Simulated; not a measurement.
`C[CH](C)[In]([OH])[CH](C)C` + H–F → `C[CH](C)[In]([F])[CH](C)C` + H₂O  (ligand exchange at the In–O bond)

Calculated with an electronic-structure code (gas phase, PBE0-D4/def2-TZVP geometries, no zero-point term in ΔE). CCSD(T)/CBS is the MP2 limit (def2-TZVPP, def2-QZVPP) plus CCSD(T) − MP2 in def2-TZVPP, frozen cores. This one scheme is used for every species. Functionals use def2-TZVPP. Elements past krypton have def2 core potentials. For In outer-core shells are correlated without core-valence functions, which leaves a few kJ/mol of doubt a bond. Each species was taken in one conformer, which may not be the lowest.

`C[CH](C)[In]([OH])[CH](C)C`:

Z-matrix (Å, degrees):
```
C
C 1 1.521
H 1 1.098 2 110.9
H 1 1.095 2 111.7 3 -119.0
H 1 1.093 2 112.4 3 120.1
In 2 2.180 1 110.9 3 -178.2
C 2 1.523 1 111.7 3 56.7
H 2 1.096 1 108.9 3 -63.0
O 6 2.017 2 112.4 1 -2.6
C 6 2.170 2 143.1 1 177.7
H 7 1.093 2 112.5 1 -177.0
H 7 1.095 2 111.8 1 61.9
H 7 1.098 2 110.8 1 -56.9
H 9 0.959 6 114.4 2 1.3
C 10 1.523 6 109.4 2 -113.7
C 10 1.523 6 109.4 2 124.2
H 10 1.094 6 108.1 2 5.1
H 15 1.094 10 111.5 6 -58.5
H 15 1.094 10 112.6 6 62.8
H 15 1.098 10 110.5 6 -177.5
H 16 1.094 10 112.5 6 -63.7
H 16 1.098 10 110.5 6 176.6
H 16 1.093 10 111.4 6 57.3
```

H–F:

Z-matrix (Å, degrees):
```
F
H 1 0.920
```

`C[CH](C)[In]([F])[CH](C)C`:

Cartesian coordinates in Å:
```
C 0.728 2.742 -1.249
C 0.829 1.903 0.017
C 2.274 1.751 0.472
In 0.003 -0.061 -0.371
F 1.157 -0.758 -1.842
C -1.427 -1.640 0.017
C -2.197 -1.476 1.318
C -0.727 -2.989 -0.079
H 1.197 3.723 -1.094
H 1.244 2.265 -2.086
H -0.306 2.924 -1.553
H 0.240 2.366 0.814
H 2.363 1.211 1.419
H 2.873 1.220 -0.273
H 2.734 2.737 0.616
H -2.125 -1.549 -0.824
H -1.537 -1.522 2.189
H -2.932 -2.281 1.435
H -2.740 -0.529 1.367
H -0.025 -3.138 0.747
H -0.168 -3.095 -1.011
H -1.458 -3.805 -0.025
```

H₂O:

Z-matrix (Å, degrees):
```
O
H 1 0.960
H 1 0.960 2 105.1
```

```json
{"level": "revPBE-D4", "ΔE (kJ/mol)": "-48.6", "difference from CCSD(T)/CBS": "-4.4"}
{"level": "B97M-V", "ΔE (kJ/mol)": "-55.7", "difference from CCSD(T)/CBS": "-11.5"}
{"level": "PBE0-D4", "ΔE (kJ/mol)": "-49.0", "difference from CCSD(T)/CBS": "-4.8"}
{"level": "CAM-B3LYP-D4", "ΔE (kJ/mol)": "-52.9", "difference from CCSD(T)/CBS": "-8.7"}
{"level": "ωB97M-V", "ΔE (kJ/mol)": "-49.7", "difference from CCSD(T)/CBS": "-5.5"}
{"level": "r2SCAN0", "ΔE (kJ/mol)": "-52.4", "difference from CCSD(T)/CBS": "-8.2"}
{"level": "CAM-B3LYP", "ΔE (kJ/mol)": "-55.6", "difference from CCSD(T)/CBS": "-11.4"}
{"level": "CCSD(T)/def2-SVP", "ΔE (kJ/mol)": "-49.5", "difference from CCSD(T)/CBS": "-5.3"}
{"level": "HF/def2-TZVPP", "ΔE (kJ/mol)": "-58.3", "difference from CCSD(T)/CBS": "-14.1"}
{"level": "HF/CBS(def2)", "ΔE (kJ/mol)": "-59.7", "difference from CCSD(T)/CBS": "-15.5"}
{"level": "CCSD(T)/CBS", "ΔE (kJ/mol)": "-44.2", "difference from CCSD(T)/CBS": "0"}
```

Largest T1 diagnostic among the species: 0.013.

At CCSD(T), def2-SVP lies −5.3 kJ/mol from the extrapolated value and def2-TZVPP +2.5 kJ/mol. Leaving LDA and LC-ωPBE aside and taking each functional with its dispersion term where it has one, the values, not all of them listed here, spread over 9.7 kJ/mol, from B97M-V to PBE-QIDH. LDA lies +6.6 kJ/mol from PBE without D4. The D4 term adds +4.3 kJ/mol with B3LYP and +2.6 kJ/mol with PBE0; it sums over pairs of atoms, weighted by their polarisabilities, and B3LYP, whose exchange is more repulsive, gets the larger term.

CCSD(T)/CBS has its own doubt, a few kJ/mol and more with outer-core shells, so smaller differences from it don't rank the levels.

B3LYP here is the variant with VWN-RPA as its local correlation; programs differ in this.

Wall times of runs on species here (2 to 23 atoms): PBE0-D4/def2-TZVP vibrational analysis (2 runs), 0.8 to 1.2 s each on 2 threads; PBE0-D4/def2-TZVPP single point (4 runs), 0.15 to 7 s each on 2 to 4 threads, plus one NVIDIA H100 GPU for 2 of the runs; revPBE-D4/def2-TZVPP single point (4 runs), 0.15 to 3.7 s each on 2 to 4 threads, plus one NVIDIA H100 GPU for 2 of the runs; B97M-V/def2-TZVPP single point (4 runs), 0.45 to 7 s each on 2 to 4 threads, plus one NVIDIA H100 GPU for 2 of the runs; LC-wPBE/def2-TZVPP single point (2 runs), 2.7 to 7 s each on one NVIDIA H100 GPU, with 4 threads; PBE0-D4/def2-TZVP relaxation (4 runs), 0.76 s to 2 min each on 2 to 4 threads, plus one NVIDIA H100 GPU for 2 of the runs. The processor was AMD EPYC 7R13 (where recorded). Some hosts and some GPUs were shared, so the times are rough. The program was a development build.
